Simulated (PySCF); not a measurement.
Level of theory: PySCF 2.14.0 with TPSSh-D3(BJ)/def2-TZVP // r2SCAN-D4/def2-SVP. Gas-phase values, no solvent. One relaxed conformer stands for a flexible species; it need not be the lowest. 

Reference species: [Hf(N(CH3)2)4] (neutral, multiplicity 1).

```json
{
  "coordination_number": "8",
  "mean_distance_from_the_central_atom_to_its_bonded_neighbours": "2.544 Å",
  "charge on the central atom (Mulliken)": "0.95 e"
}
```

After one change: the coordination number falls by 4; the mean distance from the central atom to its bonded neighbours falls by 0.697 Å; the charge on the central atom (Mulliken) decreases by 0.11 e.

What was changed between the two runs? The new species is one of these.
A) [Hf(N(CH3)2)(H)3]
B) [Hf(N(CH3)2)2(H)2]
C) [Hf(H)4]

C, [Hf(H)4]
